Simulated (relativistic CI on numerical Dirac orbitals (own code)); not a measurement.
Method of calculation: Dirac-Coulomb-Breit CI, orbitals from a KLI potential per configuration, a model potential for QED, unscaled Slater integrals (own radial code, finite nucleus).

The strongest absorption lines from the ground level of an ion, among the configurations computed and to levels below about 1260 eV (vacuum wavelength in nm, gf): 2.2289 (6.9), 2.2431 (3.9), 2.3380 (2.5), 2.3526 (1.8), 2.4584 (0.52), 2.7793 (1.9), 2.7822 (0.88), 2.8418 (0.99).

Q: Which ion is it?
A. Hs⁶¹⁺
B. Hs⁶³⁺
C. Nh⁶⁶⁺
D. Lr⁵⁶⁺

A: A. Hs⁶¹⁺ has 47 electrons and the ground level 4s2.4p6.4d10.4f 2F°_5/2; the strongest line goes to 4s2.4p6.4d9.4f2 2F_5/2. The pattern of lines fixes the number of electrons, and along that sequence the line energies rise steadily with the charge (about as its square where n changes within one kind of shell, about linearly where n is kept but much faster in heavy ions where fine structure, which grows about as Z⁴, sets the gap, and irregularly where shells cross), which fixes Z. Configurations outside the model, such as inner-shell arrays, can give stronger lines. At this charge energies of transitions that change n are usually good to better than 1 %, and those within a shell (Δn = 0) to a few per cent.

LS names give the leading component of a level, which can be under half, so a name can repeat, a term be missing and a line seem to break the LS rules.

The run behind this took 1.8 s of wall time on one thread (processor not recorded).
